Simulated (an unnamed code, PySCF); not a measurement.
Reaction 2 R1 → P1, each structure at its B3LYP-D3(BJ)/def2-TZVP stationary point, reached from a drawn start (curvature not checked).
P1, H6N2 (SMILES N.N) (charge 0, multiplicity 1):
```xyz
8

N     -0.137     0.069    -1.460
H     -0.386    -0.723    -2.042
H     -0.545     0.897    -1.881
H      0.871     0.173    -1.498
H     -0.039    -0.057     0.772
N      0.323    -0.049     1.724
H      0.117    -0.952     2.137
H     -0.204     0.641     2.247
```
R1, NH3 (SMILES N) (charge 0, multiplicity 1):
```xyz
4

N      0.000     0.000     0.279
H      0.000     0.943    -0.093
H      0.817    -0.471    -0.093
H     -0.817    -0.471    -0.093
```

P less R. No zero-point or thermal terms. One arrangement of each flexible species, with no search for the lowest. No counterpoise correction.

Codes used: unnamed code; PySCF for the D3/D4 terms. Each number belongs to the level named beside it.

Q: Estimate the reaction energy that PBE0-D3(BJ)/def2-TZVPPD returns for this input.

A: -152 meV

Q: Give the reaction energy at the level revPBE-D4/def2-TZVPPD.

A: -138 meV

Q: Give the reaction energy at the level r2SCAN-D3(BJ)/def2-TZVPPD.

A: -141 meV
